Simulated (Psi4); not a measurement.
**MP2, SCS-MP2 and SOS-MP2 from spin components**

System: CHCl2, charge +1, singlet, geometry from GFN2-xTB (a state made from the parent by changing its charge). Level: MP2/def2-SVP (Psi4). Sums are taken with unrounded values, so a last digit can differ.

The Psi4 input:
```
memory 2 GB

molecule {
1 1
  Cl   -1.43456791   -0.16093157    0.09373424
  C    -0.00371630    0.60436866   -0.03275166
  Cl    1.43649532   -0.15251592   -0.07674804
  H    -0.01046814    1.70239539   -0.09225541
}

set basis def2-svp

energy('mp2')
print_variables()
```

It gave an SCF energy of -956.767376 Eh, a same-spin correlation energy of -0.111509 Eh and an opposite-spin one of -0.306515 Eh.

Question: Work out the MP2, SCS-MP2 (6/5 and 1/3) and SOS-MP2 (1.3 and 0) correlation and total energies.

Answer: MP2: -0.306515 + (-0.111509) = -0.418024 Eh, total -957.185400 Eh, as the program printed. SCS-MP2: 1.2 × (-0.306515) + (-0.111509)/3 = -0.404988 Eh, total -957.172364 Eh. SOS-MP2: 1.3 × (-0.306515) = -0.398470 Eh, total -957.165846 Eh. Opposite spins carry 73 % of the MP2 correlation; same-spin pairs are already kept apart by exchange.
